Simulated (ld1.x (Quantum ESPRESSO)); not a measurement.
mercury (Hg): TM pseudisation with LDA (PZ), scalar-relativistic reference atom.

| Property | Result |
| --- | --- |
| Element | Hg |
| Generator | ld1.x (Quantum ESPRESSO) 7.5 |
| Type | norm-conserving Troullier–Martins (Kleinman–Bylander form) |
| Functional | LDA (PZ) |
| Relativity | scalar-relativistic |
| Frozen core | [Kr] 4d10 4f14 |
| Valence charge | 20 |
| Reference configuration | 5s2 5p6 5d10 6s2 6p0 |
| Partial waves | 5s (bound): rc 1.25 bohr; 5d (bound): rc 2.05 bohr; 5p (bound): rc 1.55 bohr |
| Local potential | the p channel |
| Core correction | none |

Occupied shells without a wave of their own: 6s. They enter only through the test configuration that unscreens the potential.

(1) Does the generator finish with these settings?

Answers

(1) No. ld1.x (Quantum ESPRESSO) 7.5 stopped with "run_pseudo: Errors in PS-KS equation": the pseudo-atom solver did not find the valence states with the expected number of nodes, which is the usual sign of a ghost state. Before that it printed "Warning: n=2, l=0 expected 1 nodes, found 2".

Time and hardware: the calculation behind this lasted 1.2 s of wall time on one thread (processor not recorded).
